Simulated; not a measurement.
The numbers below are computed, except where a source is named.
Species: Cm LVII. Configuration: [Ar] 3d10 4p6 4d4 4f2 (not the ground configuration).

Level of theory: non-relativistic Kohn-Sham, PBEsol, spin-unpolarised, spherical densities, point nucleus; relativity is left out, which matters for an element this heavy (a radial shooting solver on a logarithmic mesh with Libxc functionals).

Energy parts (Ry):
total: -51885.5790
kinetic: 51880.2712
electron-nucleus: -113169.6368
Hartree: 10074.0842
exchange-correlation: -670.2975

Orbitals (lengths in bohr, moments of r in powers of bohr; r(90%) holds 90 % of the orbital's charge):
| orbital | occ. | eigenvalue (Ry) | <r> | r(90%) | <r^4> | <r^2> |
|---|---|---|---|---|---|---|
| 1s | 2 | -8287.731 | 0.01575 | 0.0280 | 2.762e-07 | 0.0003313 |
| 2s | 2 | -1632.297 | 0.06573 | 0.101 | 0.00004265 | 0.005058 |
| 2p | 6 | -1589.163 | 0.05540 | 0.0892 | 0.00002635 | 0.003708 |
| 3s | 2 | -572.0671 | 0.1608 | 0.233 | 0.001265 | 0.02940 |
| 3p | 6 | -551.4870 | 0.1521 | 0.225 | 0.001084 | 0.02668 |
| 3d | 10 | -513.6588 | 0.1314 | 0.201 | 0.0006744 | 0.02000 |
| 4p | 6 | -267.0021 | 0.3082 | 0.438 | 0.01605 | 0.1073 |
| 4d | 4 | -249.9948 | 0.2946 | 0.427 | 0.01420 | 0.09904 |
| 4f | 2 | -228.8216 | 0.2654 | 0.391 | 0.009632 | 0.07929 |

The highest occupied level is 4f at -3113.3 eV. Virial ratio -V/T = 2.00010. Summed over all electrons, <r^2> = 1.650 bohr^2, which gives a Langevin (diamagnetic) susceptibility term of -1.31 x 10^-6 cm^3/mol. The electron density at the nucleus is 6.347e+05 e/bohr^3.

Time and hardware: the calculation behind this took 0.12 s (wall time) on one thread of Arm Neoverse N1. The host was shared, so the time is rough.
